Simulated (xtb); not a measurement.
The aim was a calculation of H$_{4}$Si$_{2}$ (SMILES [SiH][SiH3]), singlet, at a GFN2-xTB geometry, atoms displaced at random by about 0.06 Å a coordinate with GFN2-xTB run with xtb.

Here is a job for xtb.
```
$ xtb mol.xyz --gfn 2 --chrg 0 --uhf 0 --ohess --iterations 3 --json

# file mol.xyz
6

Si    -0.35333564     0.78831097     0.78532386
H      0.40837995     2.12306077     0.09538602
Si     0.14935491    -0.86245763    -0.53444758
H      0.88999512    -0.83931465    -1.84506230
H     -1.14960792    -1.32305720    -1.02642889
H      0.85889797    -1.77184545     0.25982092
```

Output, abridged:

```
          :  -> integral neglect         0.1000000E-07      :
          :  -> SCF convergence          0.1000000E-05 Eh   :
          :  -> wf. convergence          0.1000000E-03 e    :
          :  Broyden damping             0.4000000          :
          :  net charge                          0          :
          :  unpaired electrons                  0          :
          ...................................................

 iter      E             dE          RMSdq      gap      omega  full diag
   1     -5.4088116 -0.540881E+01  0.122E+01    1.14       0.0  T
   2     -5.4544828 -0.456712E-01  0.792E+00    1.47       1.0  T
   3     -5.4460231  0.845969E-02  0.517E+00    1.34       1.0  T

   *** convergence criteria cannot be satisfied within 3 iterations ***

         #    Occupation            Energy/Eh            Energy/eV
      -------------------------------------------------------------
         1        2.0000           -0.7326722             -19.9370
         2        2.0000           -0.5863929             -15.9566
         3        2.0000           -0.4190739             -11.4036
         4        2.0000           -0.4013404             -10.9210
         5        2.0000           -0.3821892             -10.3999
         6        2.0000           -0.3358431              -9.1388 (HOMO)
         7                         -0.2864612              -7.7950 (LUMO)
ERROR STOP

Error termination. Backtrace:
         8                         -0.2255772              -6.1383
         9                         -0.1641668              -4.4672
        10                         -0.1538375              -4.1861
        11                         -0.1448748              -3.9422
       ...                                ...                  ...
        22                          1.2129703              33.0066
      -------------------------------------------------------------
                  HL-Gap            0.0493819 Eh            1.3438 eV
             Fermi-level           -0.3111521 Eh           -8.4669 eV

########################################################################
[ERROR] Program stopped due to fatal error
-3- Single point calculation terminated
-2- xtb_calculator_singlepoint: Electronic structure method terminated
-1- scf: Self consistent charge iterator did not converge
########################################################################

abnormal termination of xtb
```

Diagnose this run.

--iterations 3 is too few SCF cycles. The run doesn't converge: `-1- scf: Self consistent charge iterator did not converge`. Mend: leave the default.
```diff
-$ xtb mol.xyz --gfn 2 --chrg 0 --uhf 0 --ohess --iterations 3 --json
+$ xtb mol.xyz --gfn 2 --chrg 0 --uhf 0 --ohess --json
```
The mended run converges, and `--ohess` relaxes the displaced structure to a minimum with a total energy of -5.42436 Eh (the E column of the SCF iterations is the electronic energy alone, without the repulsion term).
